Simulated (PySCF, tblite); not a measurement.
Isomers of C5H10F2O2, one GFN2-xTB conformer each. Single-point energies are computed at PBE0/pcSseg-1 (PySCF, gas phase, no added dispersion term), electronic only.

| SMILES | GFN2-xTB relative energy (kcal/mol) |
| --- | --- |
| CO[C@@H](CF)[C@@H](F)OC | 18.9 |
| CCOCOC(C)(F)F | 0.0 |
| CCOCC(F)(F)OC | 8.4 |

Conformers: `[CH3:1][O:2][C@@H:3]([CH2:4][F:5])[C@@H:6]([F:7])[O:8][CH3:9]` with C1–O2–C3–C4 78°, O2–C3–C4–F5 -84°, O2–C3–C6–F7 71°, C3–C6–O8–C9 175°; `[CH3:1][CH2:2][O:3][CH2:4][O:5][C:6]([CH3:7])([F:8])[F:9]` with C1–C2–O3–C4 174°, C2–O3–C4–O5 69°, O3–C4–O5–C6 -179°, C4–O5–C6–C7 -177°; `[CH3:1][CH2:2][O:3][CH2:4][C:5]([F:6])([F:7])[O:8][CH3:9]` with C1–C2–O3–C4 -166°, C2–O3–C4–C5 -68°, O3–C4–C5–F6 79°, C4–C5–O8–C9 180°.

Q: What does PBE0/pcSseg-1 give for the same structures?

A: 
| SMILES | PBE0/pcSseg-1 E (Eh) | PBE0/pcSseg-1 (kcal/mol) | GFN2-xTB (kcal/mol) | point group |
| --- | --- | --- | --- | --- |
| CCOCOC(C)(F)F | -546.05631 | 0.0 | 0.0 | C1 |
| CCOCC(F)(F)OC | -546.04074 | 9.8 | 8.4 | C1 |
| CO[C@@H](CF)[C@@H](F)OC | -546.01387 | 26.6 | 18.9 | C1 |

Both levels put the same isomer lowest; measured from each level's own lowest isomer, the values differ by up to 7.7 kcal/mol (CO[C@@H](CF)[C@@H](F)OC: 18.9 against 26.6). As drawn, the lowest has two fluorines on one carbon, which the highest lacks.

Q: Which frontier levels, dipoles and rotational constants go with these structures?

A: 
```
                 SMILES  HOMO (eV, PBE0/pcSseg-1)  LUMO (eV)  dipole (D)       A, B, C (MHz)
          CCOCOC(C)(F)F                     -8.18       1.63        1.66  3758, 719.3, 695.7
          CCOCC(F)(F)OC                     -7.65       1.63        1.57  4113, 832.6, 810.7
CO[C@@H](CF)[C@@H](F)OC                     -7.54       1.56        1.81   2374, 1027, 766.6
```

Q: What happens when harmonic zero-point energies from GFN2-xTB frequencies are added?

A: 
```tsv
SMILES	ZPE (kcal/mol)	electronic (kcal/mol)	with ZPE (kcal/mol)
CCOCOC(C)(F)F	93.3	0.0	0.0
CCOCC(F)(F)OC	93.3	9.8	9.8
CO[C@@H](CF)[C@@H](F)OC	93.2	26.6	26.6
```

The zero-point energies span 0.1 kcal/mol. The order is unchanged.

Wall-clock times with 19 atoms in the input: PBE0/pcSseg-1 NMR shielding in PySCF (3 runs), 62 to 75 s each. They ran on one thread of Arm Neoverse N1. The hosts were shared with other jobs, which can slow a run.
